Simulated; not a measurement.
Reactions of `OB(O)Br`.

Computed with an electronic-structure code on PBE0-D4/def2-TZVP structures; ΔE is electronic, products minus reactants. CCSD(T)/CBS adds triple-zeta CCSD(T) − MP2 to the extrapolated MP2 energy (def2 sets, frozen cores). This one scheme is used for every species. DFT in def2-TZVPP. def2 core potentials past Kr. For Br, Ge, Mg, Sn outer-core shells are correlated without core-valence functions, which leaves a few kJ/mol of doubt a bond. Scalar relativity is left out up to krypton. One conformer a species, not always the lowest.

```json
{"reaction": "`OB(O)Br` + `FC(F)(F)S` → `OB(O)SC(F)(F)F` + HBr", "CCSD(T)/CBS(def2) (kcal/mol)": "?"}
{"reaction": "`OB(O)Br` + `CCS` → `CCSB(O)O` + HBr", "CCSD(T)/CBS(def2) (kcal/mol)": "?"}
{"reaction": "`OB(O)Br` + `C[CH2][Mg][CH2]C` → `CCB(O)Br` + `C[CH2][Mg][OH]`", "CCSD(T)/CBS(def2) (kcal/mol)": "?"}
{"reaction": "`OB(O)Br` + `COB(Cl)Cl` → `COB(O)Br` + `OB(Cl)Cl`", "CCSD(T)/CBS(def2) (kcal/mol)": "0.3"}
{"reaction": "`OB(O)Br` + `CSS` → `CSSB(O)O` + HBr", "CCSD(T)/CBS(def2) (kcal/mol)": "1.6"}
{"reaction": "`OB(O)Br` + `BO[SiH3]` → `OB(Br)O[SiH3]` + `BO`", "CCSD(T)/CBS(def2) (kcal/mol)": "-2.6"}
{"reaction": "`OB(O)Br` + `[BH2][SnH2][NH2]` → `BB(O)Br` + `[NH2][SnH2][OH]`", "CCSD(T)/CBS(def2) (kcal/mol)": "23.2"}
{"reaction": "`OB(O)Br` + `[CH3][SnH2][SiH2]F` → `OB(F)Br` + `[CH3][SnH2][SiH2]O`", "CCSD(T)/CBS(def2) (kcal/mol)": "7.9"}
{"reaction": "`OB(O)Br` + `[OH][GeH3]` → `OB(O)[O][GeH3]` + HBr", "CCSD(T)/CBS(def2) (kcal/mol)": "-14.0"}
{"reaction": "`OB(O)Br` + `C[O][Ge]([O]C)([O]C)[O]C` → `COB(O)Br` + `C[O][Ge]([OH])([O]C)[O]C`", "CCSD(T)/CBS(def2) (kcal/mol)": "-1.0"}
```

**Question.** Fill in the missing values. (An estimate is asked.)

**Answer.** The calculation gave: `OB(O)Br` + `FC(F)(F)S` → `OB(O)SC(F)(F)F` + HBr: +4.0 kcal/mol; `OB(O)Br` + `CCS` → `CCSB(O)O` + HBr: +2.9 kcal/mol; `OB(O)Br` + `C[CH2][Mg][CH2]C` → `CCB(O)Br` + `C[CH2][Mg][OH]`: -9.0 kcal/mol.

Largest T1 diagnostic: 0.014, for `BO`.

Wall-clock times of runs on species here (2 to 21 atoms): PBE0-D4/def2-TZVPP single point (27 runs), 0.4 to 7.5 s each on 2 to 5 threads, plus one NVIDIA H100 GPU for 5 of the runs; PBE0-D4/def2-TZVP vibrational analysis (21 runs), 3.5 s to 4 min each on 2 to 4 threads, plus one NVIDIA H100 GPU for 2 of the runs. They ran on various AMD EPYC, Arm Neoverse and Intel Xeon processors (where recorded). Some hosts and some GPUs were shared, and the program was a development build.
